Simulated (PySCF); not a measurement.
Finite-field polarisability of Hg(2+) (mercury, charge +2)

[Xe] 4f14 5d10, closed-shell 1S. All numbers are calculated (PySCF 2.14, scalar relativity through the core potential, in aug-cc-pVTZ-PP with one added diffuse shell each of s, p, d, f, g type with ECP60MDF (7s7p6d4f3g, 113 functions)). Frozen: 5s2 5p6. Energy changes in a uniform field (μhartree):

```
axis  F (au)        HF       MP2      CCSD   CCSD(T)
   x  0.0052   -99.116  -103.234  -102.380  -103.250
   x  0.0104  -396.530  -413.013  -409.592  -413.076
```

Q: Derive α along x at CCSD(T) from the two fields.

A: With ΔE = −αF²/2 − γF⁴/24, α = −(16 ΔE(F) − ΔE(2F))/(6F²) = 7.636 bohr³.

Q: And the mean polarisability at each level?

A: HF 7.331, MP2 7.635, CCSD 7.572, CCSD(T) 7.636 bohr³.

The same two fields give the second hyperpolarisability, to two digits from the fit; its basis error is larger: HF 180, MP2 210, CCSD 200, CCSD(T) 210 au.
